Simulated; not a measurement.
The radium ion Ra61+, configuration [Ar] 3d9 (the NIST ground configuration). All-electron calculation, scalar-relativistic Kohn-Sham, LDA (Slater exchange, Perdew-Wang correlation), spin-polarised, spherical densities, point nucleus; open shells are filled with parallel spins first (spin-orbit coupling, left out, can overturn this in heavy ions). Program: a radial shooting solver on a logarithmic mesh with Libxc functionals. Some entries of the table are withheld. Estimate them.

orbital  occ.  eigenvalue (eV)  <r> (bohr)  r(max) (bohr)
1s up       1        -108066.9     0.01455       0.008777
1s down     1        -108066.7     0.01455       0.008777
2s up       1        -22959.49     0.06103        0.05158
2s down     1        -22954.41     0.06102        0.05157
2p up       3              (1)     0.05620        0.04355
2p down     3              (2)     0.05619        0.04355
3s up       1        -8315.606         (3)         0.1439
3s down     1        -8309.738         (4)         0.1439
3p up       3        -7459.906      0.1560         0.1449
3p down     3        -7454.181      0.1561         0.1449
3d up       5        -6720.139         (5)         0.1173
3d down     4        -6713.168         (6)         0.1173

Answer. 
(1) 2p up eigenvalue (eV): -19953.29
(2) 2p down eigenvalue (eV): -19948.92
(3) 3s up <r> (bohr): 0.1541
(4) 3s down <r> (bohr): 0.1541
(5) 3d up <r> (bohr): 0.1404
(6) 3d down <r> (bohr): 0.1405

The run behind this took 0.16 s on one thread (processor not recorded).
